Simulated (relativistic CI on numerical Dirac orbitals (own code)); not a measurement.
# Rf²⁶⁺: computed level list

Method of calculation: Dirac-Coulomb-Breit CI, orbitals from a KLI potential per configuration, model QED (radiative potential, 1s self-energy scaled to tabulated hydrogen-like ionisation energies), unscaled Slater integrals (own radial code, finite nucleus).

Configurations in the expansion (outside the closed core [Kr] 4d10 4f14): 5s2.5p6.5d10, 5s2.5p6.5d9.5f, 5s2.5p6.5d9.6s, 5s2.5p6.5d9.5g, 5s2.5p5.5d10.5f, 5s2.5p6.5d9.6p, 5s2.5p5.5d10.5g, 5s.5p6.5d10.5f, 5s2.5p6.5d9.6d, 5s2.5p5.5d10.6s, 5s2.5p6.5d9.7s, 5s2.5p6.5d9.6f, 5s.5p6.5d10.5g, 5s2.5p5.5d10.6p, 5s2.5p6.5d9.7p, 5s2.5p6.5d9.6g, 5s2.5p6.5d9.7d, 5p6.5d10.5f2, 5p6.5d9.5f3, 5p6.5d9.5f2.6s, 5p6.5d9.5f2.5g, 5p5.5d10.5f3, 5p6.5d9.5f2.6p, 5p5.5d10.5f2.5g. Double excitations out of closed p, d and f shells are left out; levels of such configurations are missing from the list, as are those of other unlisted configurations, and high levels can miss mixing partners. These lack a partner that the ground configuration has and come out too high: 5s2.5p6.5d9.6d, 5s2.5p5.5d10.6s, 5s2.5p6.5d9.7s, 5s2.5p6.5d9.6f, 5s2.5p5.5d10.6p.

| No. | Configuration | Term | J | E (cm⁻¹) | % | Lifetime (s) | jj configuration (%) |
| --- | --- | --- | --- | --- | --- | --- | --- |
| 1 | 5s2.5p6.5d10 | 1S | 0 | 0 | 100 |  | closed (100) |
| 2 | 5s2.5p6.5d9.5f | 3P° | 0 | 1290029 | 100 |  | 5d5/2^5 5f5/2 (100) |
| 3 | 5s2.5p6.5d9.5f | 3P° | 1 | 1306528 | 79 | 3.14e-09 | 5d5/2^5 5f5/2 (90) |
| 4 | 5s2.5p6.5d9.5f | 3H° | 5 | 1330432 | 57 |  | 5d5/2^5 5f5/2 (99) |
| 5 | 5s2.5p6.5d9.5f | 3D° | 2 | 1332633 | 52 | 1.63e-04 | 5d5/2^5 5f5/2 (90) |
| 6 | 5s2.5p6.5d9.5f | 3F° | 3 | 1348793 | 58 | 8.25e-03 | 5d5/2^5 5f5/2 (93) |
| 7 | 5s2.5p6.5d9.5f | 3G° | 4 | 1352864 | 48 | 1.59e-02 | 5d5/2^5 5f5/2 (99) |
| 8 | 5s2.5p6.5d9.5f | 3H° | 6 | 1358512 | 100 | 3.52e-03 | 5d5/2^5 5f7/2 (100) |
| 9 | 5s2.5p6.5d9.5f | 1D° | 2 | 1366536 | 52 | 1.73e-05 | 5d5/2^5 5f7/2 (89) |
| 10 | 5s2.5p6.5d9.6s | 3D | 3 | 1371196 | 100 | 1.13e-04 | 5d5/2^5 6s (100) |
| 11 | 5s2.5p6.5d9.6s | 1D | 2 | 1381015 | 55 | 4.58e-08 | 5d5/2^5 6s (100) |
| 12 | 5s2.5p6.5d9.5f | 3F° | 4 | 1387075 | 64 | 1.19e-03 | 5d5/2^5 5f7/2 (99) |
| 13 | 5s2.5p6.5d9.5f | 3G° | 5 | 1397659 | 80 | 7.95e-04 | 5d5/2^5 5f7/2 (100) |
| 14 | 5s2.5p6.5d9.5f | 1F° | 3 | 1404810 | 43 | 1.90e-04 | 5d5/2^5 5f7/2 (92) |
| 15 | 5s2.5p6.5d9.5f | 3D° | 1 | 1434988 | 75 | 4.39e-12 | 5d5/2^5 5f7/2 (53) |
| 16 | 5s2.5p6.5d9.5f | 3H° | 4 | 1504777 | 80 | 1.18e-05 | 5d3/2^3 5d5/2^6 5f5/2 (98) |
| 17 | 5s2.5p6.5d9.5f | 1D° | 2 | 1515132 | 46 | 2.18e-06 | 5d3/2^3 5d5/2^6 5f5/2 (88) |
| 18 | 5s2.5p6.5d9.5f | 3D° | 2 | 1538963 | 48 | 1.19e-06 | 5d3/2^3 5d5/2^6 5f7/2 (88) |
| 19 | 5s2.5p6.5d9.5f | 3G° | 3 | 1545622 | 72 | 1.79e-06 | 5d3/2^3 5d5/2^6 5f5/2 (93) |
| 20 | 5s2.5p6.5d9.6s | 3D | 1 | 1552007 | 100 | 9.28e-07 | 5d3/2^3 5d5/2^6 6s (100) |
| 21 | 5s2.5p6.5d9.5f | 1H° | 5 | 1554717 | 43 | 9.89e-06 | 5d3/2^3 5d5/2^6 5f7/2 (99) |
| 22 | 5s2.5p6.5d9.6s | 3D | 2 | 1559071 | 55 | 3.67e-08 | 5d3/2^3 5d5/2^6 6s (100) |
| 23 | 5s2.5p6.5d9.5f | 3D° | 3 | 1571916 | 34 | 3.92e-07 | 5d3/2^3 5d5/2^6 5f7/2 (93) |
| 24 | 5s2.5p6.5d9.5f | 3G° | 4 | 1575093 | 47 | 5.08e-06 | 5d3/2^3 5d5/2^6 5f7/2 (99) |
| 25 | 5s2.5p6.5d9.6p | 3P° | 2 | 1700415 | 52 | 5.27e-11 | 5d5/2^5 6p1/2 (99) |
| 26 | 5s2.5p6.5d9.6p | 3F° | 3 | 1707534 | 46 | 4.95e-11 | 5d5/2^5 6p1/2 (100) |
| 27 | 5s2.5p6.5d9.5f | 1P° | 1 | 1770941 | 89 | 1.42e-13 | 5d3/2^3 5d5/2^6 5f5/2 (57) |
| 28 | 5s2.5p6.5d9.6p | 3F° | 2 | 1883707 | 77 | 4.99e-11 | 5d3/2^3 5d5/2^6 6p1/2 (100) |
| 29 | 5s2.5p6.5d9.6p | 3D° | 1 | 1906331 | 46 | 3.61e-13 | 5d3/2^3 5d5/2^6 6p1/2 (94) |
| 30 | 5s2.5p6.5d9.6p | 3F° | 4 | 2111267 | 100 | 4.58e-12 | 5d5/2^5 6p3/2 (100) |

Energies count from the lowest computed level; ° marks odd parity; lifetimes are radiative, by E1, M1, E2, M2, E3 decay to levels of this space only; some are left blank where a channel outside the calculation adds to the decay or the decay crosses a small, uncertain gap. Filled j subshells are mostly left out of the jj labels.

The mean weight of the leading LS term, summed over parents, in these 30 levels is 67 %, and that of the leading jj configuration (from the same eigenvectors) 94 %, so jj coupling describes them better and the LS labels are nominal.

At this charge energies of transitions that change n are usually good to better than 1 %, and those within a shell (Δn = 0) to a few per cent.

LS names give the leading component of a level, which can be under half, so a name can repeat, a term be missing and a line seem to break the LS rules.

Time and hardware: the run behind this took 5.4 s (wall time) on one thread of Intel Xeon Platinum 8375C (Ice Lake). The host was shared with other jobs.
